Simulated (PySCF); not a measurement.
Br3In, charge -1, doublet, geometry from GFN2-xTB (such geometries of metal compounds can be far from the true shape) (a state made from the parent by changing its charge; the spin is typed, not shown lowest) (all electrons, no relativity) (in this run its highest filled SCF level lies above zero, so its values depend strongly on the basis, on diffuse functions most of all); R2SCAN/STO-3G (PySCF).

A correct input:

The PySCF input:
```python
from pyscf import gto, scf, dft

mol = gto.Mole()
mol.atom = '''
    In   -0.242139    0.266328    0.544299
    Br   -1.919181   -1.622699   -0.424872
    Br    0.107088    2.147793   -1.368373
    Br    2.151088   -0.897952    1.031226
'''
mol.basis = 'sto-3g'
mol.charge = -1
mol.spin = 1
mol.verbose = 4
mol.build()

mf = dft.UKS(mol)
mf.xc = 'r2scan'
mf.kernel()
```

It converges to -13323.44294 Eh.

Edit:
```diff
-mf = dft.UKS(mol)
+mf = dft.RKS(mol)
 mf.xc = 'r2scan'
```

Task: Predict the outcome of the edited job.

Result: A restricted method was typed for an open shell. The run ends without an error, but with the result of another method (restricted open-shell): -13323.44253 Eh against -13323.44294 Eh for the correct input (0.260 kcal/mol).

Edit:
```diff
 '''
-mol.basis = 'sto-3g'
+mol.basis = '6-311g**'
 mol.charge = -1
```

Task: What happens when this is run?

Result: 6-311G** has no functions for one of the elements. The program stops before any SCF cycle: `pyscf.lib.exceptions.BasisNotFoundError: Basis set not found for In in 6-311g**`.

Edit:
```diff
 mol.atom = '''
-    In   -0.242139    0.266328    0.544299
-    Br   -1.919181   -1.622699   -0.424872
-    Br    0.107088    2.147793   -1.368373
-    Br    2.151088   -0.897952    1.031226
+In   -0.24213934    0.26632762    0.54429888
+Br   -1.91918111   -1.62269899   -0.42487162
+Bn    0.10708824    2.14779252   -1.36837256
+Br    2.15108795   -0.89795219    1.03122575
 '''
```

Task: What does the program do after this edit?

Result: The element symbol of atom 3 was typed as Bn. The program stops before any SCF cycle: `RuntimeError: Unsupported atom symbol BN`.

Edit:
```diff
 mol.charge = -1
-mol.spin = 1
+mol.spin = 3
 mol.build()
```

Task: What does the program do after this edit?

Result: The spin was typed as 3, another state of the same parity. The run doesn't converge: `SCF not converged.`.

Edit:
```diff
 mf = dft.UKS(mol)
-mf.xc = 'r2scan'
+mf.func = 'r2scan'
 mf.kernel()
```

Task: Predict the outcome of the edited job.

Result: The functional was set on a name that is no attribute, so the default LDA ran. The run ends without an error, but with the wrong result: -13306.07503 Eh against -13323.44294 Eh for the correct input (17.37 Eh). Signs: functional in use LDA,VWN in place of r2scan.
